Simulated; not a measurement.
Results of a calculation; reference values are marked as such.
Md-, 102 electrons, occupied as [Rn] 5f14 7s2. Level of theory: scalar-relativistic Kohn-Sham, LDA (Slater exchange, Perdew-Wang correlation), spin-unpolarised, spherical densities, point nucleus; hard spherical wall at 1.5 bohr (a radial shooting solver on a logarithmic mesh with Libxc functionals).

Unscreened Slater integrals over Kohn-Sham orbitals (eV). Empty in this configuration: 6d.

\begin{tabular}{lr}
integral & value \\ \hline
F0(7s,7s) & 26.821 \\
F0(7s,6p) & 26.006 \\
G1(7s,6p) & 3.2272 \\
F0(7s,5f) & 27.640 \\
G3(7s,5f) & 3.6202 \\
F0(7s,6s) & 26.032 \\
G0(7s,6s) & 2.4145 \\
F0(7s,6d) & 26.502 \\
G2(7s,6d) & 4.2817 \\
F0(6p,6p) & 25.639 \\
F2(6p,6p) & 13.739 \\
F0(6p,5f) & 26.915 \\
F2(6p,5f) & 13.567 \\
G2(6p,5f) & 6.7087 \\
G4(6p,5f) & 5.9932 \\
F0(6p,6s) & 25.687 \\
G1(6p,6s) & 16.386 \\
F0(6p,6d) & 25.969 \\
F2(6p,6d) & 13.214 \\
G1(6p,6d) & 16.088 \\
G3(6p,6d) & 10.312 \\
F0(5f,5f) & 29.057 \\
F2(5f,5f) & 16.104 \\
F4(5f,5f) & 11.147 \\
F6(5f,5f) & 8.4370 \\
F0(5f,6s) & 27.068 \\
G3(5f,6s) & 8.4218 \\
F0(5f,6d) & 27.349 \\
F2(5f,6d) & 13.192 \\
F4(5f,6d) & 8.4626 \\
G1(5f,6d) & 4.6638 \\
G3(5f,6d) & 5.1997 \\
G5(5f,6d) & 4.7012 \\
F0(6s,6s) & 25.824 \\
F0(6s,6d) & 25.935 \\
G2(6s,6d) & 10.093 \\
F0(6d,6d) & 26.444 \\
F2(6d,6d) & 13.028 \\
F4(6d,6d) & 9.1175 \\
\end{tabular}

Run time: the run behind this took 0.23 s on one thread (processor not recorded).
